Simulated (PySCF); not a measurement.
Computed structure and properties of Yb(NCS)3

System: Yb(NCS)3 (singlet in the valence; each metal's 4f electrons, 13 of them, lie in its core potential, out of spins and levels); start: template (D3h). Method: PySCF 2.14.0, RKS PBE0, Yb lcecp-1-SVP with ECP59, N def2-SVP, C def2-SVP, S def2-SVP; non-relativistic Hamiltonian with scalar-relativistic core potentials where named; density fitting; no spin-orbit coupling.

Input of the relaxation:

```python
mol = gto.M(atom='''
Yb    -0.00000     0.00000    -0.00000
N      2.28548    -0.00001    -0.00000
C      3.47544    -0.00002    -0.00000
S      5.08550    -0.00003    -0.00000
N     -1.14273     1.97929     0.00000
C     -1.73770     3.00983     0.00000
S     -2.54272     4.40419     0.00000
N     -1.14275    -1.97928     0.00000
C     -1.73774    -3.00981     0.00000
S     -2.54278    -4.40416     0.00000''',
    basis={'Yb': 'lcecp-1-SVP', 'N': 'def2-SVP', 'C': 'def2-SVP', 'S': 'def2-SVP'},
    ecp={'Yb': 'lcecp-1-SVP'},
    charge=0, spin=0)
mf = dft.RKS(mol, xc='PBE0')
mf.grids.atom_grid = (50, 194)  # f atoms: unpruned, at least (60, 302)
mf = mf.density_fit()  # fitting sets: Yb AutoAux, N def2-universal-JKFIT, C def2-universal-JKFIT, S def2-universal-JKFIT
mf.conv_tol = 1e-08; mf.max_cycle = 55
mf.kernel(dm0)  # dm0: converged density of the start geometry
# quasi-Newton relaxation in Cartesian coordinates to a largest gradient under 0.00045 Eh/bohr, steps kept in the point group
```

Run from Python with OMP_NUM_THREADS=4; the lines above give its settings. Where DIIS fails, smearing, a level shift and second-order steps follow.
It took 37 s on 4 threads of Intel(R) Xeon(R) 6975P-C (Granite Rapids) (shared host), from the converged density of the start.

Course of the relaxation:

```json
{"step": "0", "energy above end (eV)": "0.6001", "largest force component within the symmetry (eV/Å)": "3.107"}
{"step": "1", "energy above end (eV)": "0.2210", "largest force component within the symmetry (eV/Å)": "1.652"}
{"step": "2", "energy above end (eV)": "0.0150", "largest force component within the symmetry (eV/Å)": "0.772"}
{"step": "3", "energy above end (eV)": "0.0010", "largest force component within the symmetry (eV/Å)": "0.143"}
{"step": "4", "energy above end (eV)": "0.0000", "largest force component within the symmetry (eV/Å)": "0.046"}
{"step": "5", "energy above end (eV)": "0.0000", "largest force component within the symmetry (eV/Å)": "0.004"}
```

Relaxed geometry (D3h):

```xyz
10

Yb    0.0000    0.0000    0.0000
N     2.1337    0.0000    0.0000
C     3.3387    0.0000    0.0000
S     4.9146    0.0000    0.0000
N    -1.0669    1.8479    0.0000
C    -1.6693    2.8914    0.0000
S    -2.4573    4.2562    0.0000
N    -1.0669   -1.8478    0.0000
C    -1.6694   -2.8914    0.0000
S    -2.4573   -4.2562    0.0000
```

```json
{"contact": "Yb1–N2 (NCS)", "Å": "2.134"}
{"contact": "Yb1–N5 (NCS)", "Å": "2.134"}
{"contact": "Yb1–N8 (NCS)", "Å": "2.134"}
```

On the finer grid (75, 302):

* HOMO: -7.33 eV
* LUMO: -2.87 eV
* Dipole about the centre of mass: 0.00 D
* Set of Mulliken populations of Yb1 outside the core potential: s 2.23, p 6.32, d 1.07, f 0.05
* D3(BJ) dispersion energy (not in the energies): -0.301 eV

```json
{"atom": "Yb1", "Mulliken (e)": "1.33", "Löwdin (e)": "0.86", "spin (e)": "0.00"}
{"atom": "N2", "Mulliken (e)": "-0.36", "Löwdin (e)": "-0.26", "spin (e)": "0.00"}
{"atom": "C3", "Mulliken (e)": "0.04", "Löwdin (e)": "-0.09", "spin (e)": "0.00"}
{"atom": "S4", "Mulliken (e)": "-0.13", "Löwdin (e)": "0.06", "spin (e)": "0.00"}
{"atom": "N5", "Mulliken (e)": "-0.36", "Löwdin (e)": "-0.26", "spin (e)": "0.00"}
{"atom": "C6", "Mulliken (e)": "0.04", "Löwdin (e)": "-0.09", "spin (e)": "0.00"}
{"atom": "S7", "Mulliken (e)": "-0.13", "Löwdin (e)": "0.06", "spin (e)": "0.00"}
{"atom": "N8", "Mulliken (e)": "-0.36", "Löwdin (e)": "-0.26", "spin (e)": "0.00"}
{"atom": "C9", "Mulliken (e)": "0.04", "Löwdin (e)": "-0.09", "spin (e)": "0.00"}
{"atom": "S10", "Mulliken (e)": "-0.13", "Löwdin (e)": "0.06", "spin (e)": "0.00"}
```

The 4f levels lie in the core potential and are missing. Their spin isn't counted.

On the grid (50, 194), as all that follows. Harmonic modes: a minimum within the noise of the softest modes; lowest 13 cm⁻¹ (negative: unstable), highest 2137 cm⁻¹, zero-point energy 0.869 eV.

Taking off one NCS (charge -1, singlet; the rest: singlet) in vacuum, both parts rigid, costs 8.36 eV; the small basis without counterpoise inflates it. Most of it is the attraction of opposite charges; other ways to part are cheaper, and one spin state was tried for the rest.

Rigid scan of NCS along the line from its metal, all other atoms held (where the atom bridges, its other bond changes as well):

distance to N2 (Å), energy (eV) and a bar:
```
     1.83      1.085 #########
     1.93      0.415 ###
     2.03      0.090 #
     2.13      0.000 
     2.23      0.068 #
     2.33      0.238 ##
     2.53      0.744 ######
     2.83      1.625 #############
     3.23      2.695 ######################
     3.73      3.719 ##############################
```

One start shape was tried, so this needn't be the lowest isomer.

An lcecp potential fixes the number of 4f electrons, so in runs with it no electron can move into or out of that shell.
